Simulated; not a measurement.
CH6Al2O. Total charge 0; spin multiplicity 1. The bonds changed during the relaxation, so this is another structure than the one it started from.

```xyz
10

O     0.867    0.000    1.207
C    -0.439    0.434    0.564
Al   -0.394    1.281   -1.145
Al   -0.025   -1.497    0.390
H     1.609    0.412    0.752
H    -1.124    0.663    1.376
H     1.047    1.448   -1.799
H    -1.746    1.689   -1.858
H    -0.548   -2.543    1.453
H     0.754   -1.886   -0.940
```

**Question.** List the harmonic frequencies (cm⁻¹, unscaled) at PBE0-D4/def2-TZVP. (An estimate is asked.)

**Answer.** The calculation gave: 97, 149, 259, 335, 409, 427, 504, 550, 581, 594, 667, 691, 738, 761, 780, 921, 1086, 1273, 1898, 1907, 1940, 1948, 3166, 3825.

**Question.** Is this a minimum?

**Answer.** Yes, all 24 modes are real.

**Question.** Give the ideal-gas thermochemistry at 298.15 K and 1 bar (rigid rotor, harmonic oscillator; point group C1, symmetry number 1).

**Answer.** Zero-point energy 152.5 kJ/mol; H(298) − E = 173.4 kJ/mol; entropy 335.6 J/(mol·K), of which translation 164.7, rotation 109.5, vibration 61.4; G(298) − E = 73.4 kJ/mol. Modes under 100 cm⁻¹ are hindered rotations or soft bends, so the harmonic entropy is rough.

Wall times of runs on this molecule (10 atoms): PBE0-D4/def2-TZVP relaxation, 35 s; PBE0-D4/def2-TZVP vibrational analysis, 2.5 min. They ran on 2 threads of Arm Neoverse V2. The hosts were shared, and the program was a development build.
